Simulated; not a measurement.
`BB(Cl)N[SiH3]` + CH₄ → `BB(C)Cl` + `N[SiH3]`  (formal exchange of groups at a B–N bond)

Gas-phase electronic energies from the program, PBE0-D4/def2-TZVP geometries. CCSD(T)/CBS is the MP2 limit (def2-TZVPP, def2-QZVPP) plus CCSD(T) − MP2 in def2-TZVPP, frozen cores. This one scheme is used for every species. Functionals use def2-TZVPP. B3LYP here is the variant with VWN-RPA as its local correlation; programs differ in this. One conformer a species, not always the lowest.

```csv
level,ΔE (kJ/mol),difference from CCSD(T)/CBS
PBE-D4,120.6,-3.4
r2SCAN-D4,122.2,-1.8
PBE0-D4,120.9,-3.1
B3LYP-D4,125.9,1.9
ωB97X-V,120.8,-3.2
ωB97M-V,122.6,-1.4
B2PLYP,123.1,-0.9
PBE,116.4,-7.6
r2SCAN,121.1,-2.9
PBE0,117.2,-6.8
B3LYP,119.1,-4.9
HF/def2-TZVPP,119.5,-4.5
MP2/def2-TZVPP,128.0,4.0
SCS-MP2/def2-TZVPP,126.8,2.8
CCSD/def2-TZVPP,123.4,-0.6
CCSD(T)/def2-TZVPP,125.6,1.6
HF/def2-QZVPP,119.3,-4.7
MP2/def2-QZVPP,127.1,3.1
SCS-MP2/def2-QZVPP,125.8,1.8
HF/CBS(def2),119.2,-4.8
MP2/CBS(def2),126.5,2.5
CCSD/CBS(def2),121.9,-2.1
CCSD(T)/CBS,124.0,0
```

Largest T1 diagnostic among the species: 0.012.

The D4 term adds +6.8 kJ/mol with B3LYP and +3.8 kJ/mol with PBE0; it sums over pairs of atoms, weighted by their polarisabilities, and B3LYP, whose exchange is more repulsive, gets the larger term. In def2-TZVPP, CCSD(T) changes the Hartree–Fock value by +6.1 kJ/mol (the triples alone add +2.1 kJ/mol) and MP2 changes it by +8.6 kJ/mol.

CCSD(T)/CBS has its own doubt, a few kJ/mol and more with outer-core shells, so smaller differences from it don't rank the levels.

Wall-clock times of runs on species here (5 to 11 atoms): PBE-D4/def2-TZVPP single point (4 runs), 0.3 to 4.7 s each; r2SCAN-D4/def2-TZVPP single point (4 runs), 0.6 to 9.5 s each; PBE0-D4/def2-TZVP vibrational analysis (3 runs), 1.7 s to 2.2 min each; CCSD(T)/def2-TZVPP single point (4 runs), 0.55 s to 4.1 min each. They ran on 2 to 4 threads of various Arm Neoverse processors (where recorded). Some hosts were shared, and the program was a development build.
